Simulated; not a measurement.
A set of 12 reactions (hydrolysis), with CCSD(T)/CBS values in kJ/mol:

| reaction | ΔE |
| --- | --- |
| `O[Si](O)(O)N[Si](O)(O)O` + H₂O → `O[Si](O)(O)O` + `N[Si](O)(O)O` | -25.1 |
| `[SiH3]NCBCl` + H₂O → `OCN[SiH3]` + `BCl` | 61.6 |
| `B[O][GeH2][F]` + H₂O → `[OH][GeH2][F]` + `BO` | -1.7 |
| `C=C[C](=C)[AlH2]` + H₂O → `C=[C](O)[AlH2]` + `C=C` | 61.5 |
| `C[SiH](S)Cl` + H₂O → `C[SiH](O)Cl` + H₂S | -39.4 |
| `CC[SiH](O)O` + H₂O → `O[SiH](O)O` + `CC` | -119.0 |
| `C#CC(=C)[SiH3]` + H₂O → `C#CO` + `C=C[SiH3]` | 101.2 |
| `[CH3][Mg][O][SiH3]` + H₂O → `[CH3][Mg][OH]` + `O[SiH3]` | 43.5 |
| `C#CB(C)C` + H₂O → `CB(C)O` + `C#C` | -82.7 |
| `C=C(F)[SiH2][AlH2]` + H₂O → `C=C(O)F` + `[AlH2][SiH3]` | 42.9 |
| `CC#C[SiH3]` + H₂O → `OC#C[SiH3]` + CH₄ | 73.1 |
| `F[SiH](F)Cl` + H₂O → `O[SiH](F)F` + HCl | -17.0 |

Isolated molecules relaxed with PBE0-D4/def2-TZVP; ΔE leaves out vibrations. CCSD(T)/CBS is the MP2 limit (def2-TZVPP, def2-QZVPP) plus CCSD(T) − MP2 in def2-TZVPP, frozen cores. This one scheme is used for every species. Functionals use def2-TZVPP. B3LYP here is the variant with VWN-RPA as its local correlation; programs differ in this. For Ge, Mg outer-core shells are correlated without core-valence functions, which leaves a few kJ/mol of doubt a bond. Scalar relativity is left out up to krypton. One conformer a species, not always the lowest.

Q: Give the mean, mean absolute and largest difference (level minus CCSD(T)/CBS, kJ/mol) for: PBE-D4, r2SCAN-D4, B3LYP-D4, ωB97X-V, ωB97M-V, r2SCAN, PBE0, HF/def2-TZVPP, MP2/def2-TZVPP, CCSD/def2-TZVPP, CCSD(T)/def2-TZVPP, HF/def2-QZVPP, MP2/def2-QZVPP, MP2/CBS(def2). (An estimate is asked.)

A: Computed: 
| level | mean | mean absolute | largest |
| --- | --- | --- | --- |
| PBE-D4 | -3.9 | 9.0 | -19.1 |
| r2SCAN-D4 | -7.2 | 7.3 | -20.3 |
| B3LYP-D4 | -6.5 | 6.6 | -14.8 |
| ωB97X-V | -8.8 | 8.8 | -18.4 |
| ωB97M-V | -7.3 | 7.3 | -15.4 |
| r2SCAN | -8.4 | 8.4 | -21.8 |
| PBE0 | -7.3 | 8.4 | -22.0 |
| HF/def2-TZVPP | -16.9 | 16.9 | -28.5 |
| MP2/def2-TZVPP | -0.2 | 2.4 | 6.9 |
| CCSD/def2-TZVPP | -6.0 | 6.0 | -11.0 |
| CCSD(T)/def2-TZVPP | -4.1 | 4.1 | -8.5 |
| HF/def2-QZVPP | -16.5 | 16.5 | -27.4 |
| MP2/def2-QZVPP | 2.3 | 2.9 | 9.3 |
| MP2/CBS(def2) | 3.9 | 4.2 | 11.1 |

The largest T1 diagnostic in the set is 0.014, for `BO` (customary mark 0.02).

CCSD(T)/CBS is a level of theory with its own doubt, and the functionals carry their triple-zeta basis error, so these figures describe this set and don't rank the functionals.

Wall-clock times of runs on species here (2 to 16 atoms): PBE-D4/def2-TZVPP single point (37 runs), 0.2 to 13 s each on 2 to 4 threads, plus one NVIDIA H100 GPU for one of the runs; B97M-V/def2-TZVPP single point (33 runs), 0.55 to 14 s each on 2 to 4 threads, plus one NVIDIA H100 GPU for one of the runs; CCSD(T)/def2-QZVPP single point (13 runs), 0.95 s to 4.8 min each on 2 to 4 threads, plus one NVIDIA H100 GPU for 4 of the runs; PBE0-D4/def2-TZVP vibrational analysis (33 runs), 0.8 s to 4.1 min each on 2 to 4 threads, plus one NVIDIA H100 GPU for one of the runs. They ran on various AMD EPYC, Arm Neoverse and Intel Xeon processors (where recorded). Some hosts and some GPUs were shared, so the times are rough. The program was a development build.
